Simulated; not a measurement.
A nudged elastic band was laid between two geometries of C$_{3}$H$_{6}$OSi (11 atoms, charge 0, multiplicity 1).

Level of theory: RKS BHLYP-D4/STO-3G.

| Property | Result |
| --- | --- |
| movable images | 5 |
| climbing image | yes |
| spring | 5.0 eV/Å² |
| optimiser | quadratic models (default) |
| start path | IDPP |
| force threshold | 0.05 eV/Å |
| iteration limit | 60 |
| end points | relaxed |

First end point:

```xyz
11
Properties=species:S:1:pos:R:3
O 0.113 2.277 -0.596
C 0.048 0.938 -0.233
C -0.083 0.338 0.961
C -0.082 -1.166 0.645
Si 0.108 -0.665 -1.156
H 0.036 2.778 0.277
H -0.172 0.786 1.950
H -1.009 -1.675 0.918
H 0.750 -1.711 1.094
H -0.988 -0.955 -2.036
H 1.344 -1.002 -1.802
```

Last end point:

```xyz
11
Properties=species:S:1:pos:R:3
O 0.068 2.367 -0.137
C 0.028 0.975 -0.016
C -0.101 0.285 1.129
C -0.089 -1.192 0.706
Si 0.100 -0.565 -1.052
H 0.172 2.535 -1.124
H -0.196 0.655 2.148
H -1.012 -1.727 0.939
H 0.747 -1.763 1.115
H -0.989 -0.790 -1.959
H 1.337 -0.838 -1.726
```

(1) Which bonds break or form, and what moves?

(2) Give the energies along the band, and the barrier.

(3) What is the geometry of the highest image?

(4) What are the harmonic wavenumbers there?

## Answers

(1) No bond is made or broken. The dihedral H6–O1–C2–Si5 goes from -180 to 0°.

(2) The forces met the threshold. The highest image is number 3 of 0 to 6, 27.2 kJ/mol above the first end and 17.9 kJ/mol above the last; the last end lies 9.3 kJ/mol above the first. A vibrational analysis at the climbing image gives one clearly imaginary mode, 404i cm⁻¹: a first-order saddle point. Limits of this set-up: minimal basis.

```json
{"image": "0", "path coordinate (Å)": "0.00", "energy (kJ/mol)": "0.0", "dihedral H6–O1–C2–Si5 (°)": "-180"}
{"image": "1", "path coordinate (Å)": "0.37", "energy (kJ/mol)": "6.4", "dihedral H6–O1–C2–Si5 (°)": "-154"}
{"image": "2", "path coordinate (Å)": "0.74", "energy (kJ/mol)": "20.5", "dihedral H6–O1–C2–Si5 (°)": "-127"}
{"image": "3", "path coordinate (Å)": "1.11", "energy (kJ/mol)": "27.2", "dihedral H6–O1–C2–Si5 (°)": "-99"}
{"image": "4", "path coordinate (Å)": "1.53", "energy (kJ/mol)": "21.0", "dihedral H6–O1–C2–Si5 (°)": "-67"}
{"image": "5", "path coordinate (Å)": "1.94", "energy (kJ/mol)": "12.3", "dihedral H6–O1–C2–Si5 (°)": "-34"}
{"image": "6", "path coordinate (Å)": "2.36", "energy (kJ/mol)": "9.3", "dihedral H6–O1–C2–Si5 (°)": "0"}
```

(3) 
```xyz
11
Properties=species:S:1:pos:R:3
O -0.289 2.336 -0.367
C -0.117 0.958 -0.125
C -0.275 0.274 1.018
C -0.066 -1.199 0.632
Si 0.178 -0.584 -1.128
H 0.620 2.732 -0.181
H -0.494 0.646 2.020
H -0.941 -1.825 0.818
H 0.794 -1.660 1.121
H -0.824 -0.964 -2.081
H 1.478 -0.771 -1.706
```

(4) 404i, 246, 364, 373, 636, 641, 731, 764, 835, 918, 946, 1007, 1076, 1159, 1263, 1322, 1381, 1395, 1483, 1726, 1884, 2743, 2786, 3461, 3554, 3575, 3914 cm⁻¹.

Run time: 52 s on 1 thread of Arm Neoverse V2 (shared host), peak memory 0.1 GiB.
